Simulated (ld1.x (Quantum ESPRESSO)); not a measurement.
**How hard is this Md TM potential?**

```
Element                 : mendelevium (Md)
Generator               : ld1.x (Quantum ESPRESSO) 7.5
Type                    : norm-conserving Troullier–Martins (Kleinman–Bylander form)
Functional              : PBE
Relativity              : scalar-relativistic
Frozen core             : [Xe] 4f14 5d10 5f12
Valence charge          : 11
Reference configuration : 6s2 6p6 6d1 7s1 7p1
Partial waves           : 6p (bound): rc 1.95 bohr; 6d (bound): rc 3.05 bohr; 6s (bound): rc 1.25 bohr
Local potential         : the s channel
Core correction         : none
```

Occupied shells without a wave of their own: 7p, 7s. They enter only through the test configuration that unscreens the potential.

The pseudo-atom Hamiltonian at the reference potential is diagonalised in spherical Bessel functions j_l(qr) that vanish at 20 bohr, with q² up to the cutoff. All-electron valence levels (Ry): 6p -2.2407, 7p -0.1354, 6d -0.2038, 6s -5.0178, 7s -0.4453.

How do the lowest levels (Ry) of each channel move with the cutoff, and are there ghosts?

| cutoff (Ry) | p #1 | p #2 | p #3 | d #1 | d #2 | s #1 | s #2 | f #1 | Σ f·Δε (mRy) |
| --- | --- | --- | --- | --- | --- | --- | --- | --- | --- |
| 8 | -2.1367 | -0.1271 | 0.0245 | -0.1758 | 0.0287 | -3.7394 | -0.3085 | 0.0754 | 3361.1 |
| 12 | -2.1948 | -0.1337 | 0.0225 | -0.2005 | 0.0266 | -4.1395 | -0.3427 | 0.0754 | 2147.1 |
| 18 | -2.2064 | -0.1343 | 0.0223 | -0.2038 | 0.0264 | -4.6623 | -0.3993 | 0.0754 | 971.3 |
| 30 | -2.2385 | -0.1366 | 0.0217 | -0.2038 | 0.0264 | -4.9381 | -0.4406 | 0.0754 | 183.2 |
| 40 | -2.2394 | -0.1368 | 0.0216 | -0.2038 | 0.0264 | -4.9483 | -0.4437 | 0.0754 | 154.5 |
| 50 | -2.2401 | -0.1368 | 0.0216 | -0.2038 | 0.0264 | -4.9695 | -0.4451 | 0.0754 | 106.2 |
| 60 | -2.2406 | -0.1368 | 0.0216 | -0.2038 | 0.0264 | -4.9934 | -0.4475 | 0.0754 | 52.8 |
| 80 | -2.2407 | -0.1368 | 0.0216 | -0.2038 | 0.0264 | -5.0138 | -0.4503 | 0.0754 | 8.7 |
| 110 | -2.2407 | -0.1368 | 0.0216 | -0.2038 | 0.0264 | -5.0156 | -0.4507 | 0.0754 | 4.8 |
| 140 | -2.2407 | -0.1368 | 0.0216 | -0.2038 | 0.0264 | -5.0174 | -0.4509 | 0.0754 | 0.9 |
| 180 | -2.2407 | -0.1368 | 0.0216 | -0.2038 | 0.0264 | -5.0177 | -0.4509 | 0.0754 | 0.2 |
| 400 | -2.2407 | -0.1368 | 0.0216 | -0.2038 | 0.0264 | -5.0178 | -0.4509 | 0.0754 | 0.0 |

Result: no extra level below or beside the all-electron valence levels (p, d, s, f tested); 10 mRy is reached at 80 Ry and 1 mRy at 140 Ry.

Its largest configuration-test error is -433 meV.

Timing: the calculation behind this took 3.1 s of wall time on one thread (processor not recorded).
